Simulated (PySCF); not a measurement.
Relativistic effects on the NMR shieldings of SMILES [O+]#[C-]->[Ru]([Cl])([Cl])(<-[C-]#[O+])(<-[C-]#[O+])<-[C-]#[O+], C4Cl2O4Ru

Geometry:
```csv
atom,x (Å),y (Å),z (Å)
Ru1,0.115,-0.009,0.107
Cl2,0.115,-0.012,2.508
C3,0.217,-0.007,-1.795
O4,0.301,-0.005,-2.928
Cl5,2.516,-0.035,0.052
C6,-1.784,0.010,0.248
O7,-2.915,0.023,0.354
C8,0.318,1.936,0.292
O9,0.494,3.039,0.457
C10,0.282,-1.960,0.287
O11,0.438,-3.066,0.449
```

[PySCF 2.14.0: GIAO shieldings; PBE0/pcSseg-1 (x2c-TZVPall-2c with s functions decontracted on Ru, pcSseg-1 with s functions decontracted on Cl), no solvent, Gaussian nuclear model, structure from PBE0-D3(BJ)/def2-SVP]

Equivalent atoms are averaged.

Isotropic shieldings, spin-free X2C:
```tsv
atoms	σ (ppm)
Ru1	-741
Cl2/Cl5	1237.1
O4/O7	-77.4
O9/O11	-92.5
C3/C6	-22.1
C8/C10	-22.8
```

Q: What does spin–orbit coupling add to each value?

A: 
```
  atoms  place against the nearest atom past Zn  spin change  σ, full (ppm)
    Ru1                                  itself         +560           -181
Cl2/Cl5                                  bonded        +26.7         1263.7
  O4/O7                            2 bonds away         +1.2          -76.2
 O9/O11                            2 bonds away         +1.7          -90.8
  C3/C6                                  bonded        +13.6           -8.6
 C8/C10                                  bonded        +12.8          -10.0
```

Spin change: spin–orbit X2C less spin-free X2C; at a heavy nucleus it also holds the spin-dependent field terms, which shield all compounds of the element alike (a few ppm at F already). Among H and C the largest spin change is at C3/C6 (bonded): shielded by 13.6 ppm, so its chemical shift falls against a spin-free estimate.

Q: How much does spin–orbit coupling lower the total energy, and what happens to the HOMO–LUMO gap?

A: With screened-nuclear spin–orbit coupling the energy falls by 9.7 eV, nearly all of it in the cores of the heavy atoms; the gap goes from 5.22 to 5.21 eV.

Time and hardware: of two timed runs behind this (inputs of 11 atoms), the shorter took 3.3 min of wall time and the longer 10 min, on one thread of Arm Neoverse V2. The hosts were shared, so the times are rough.
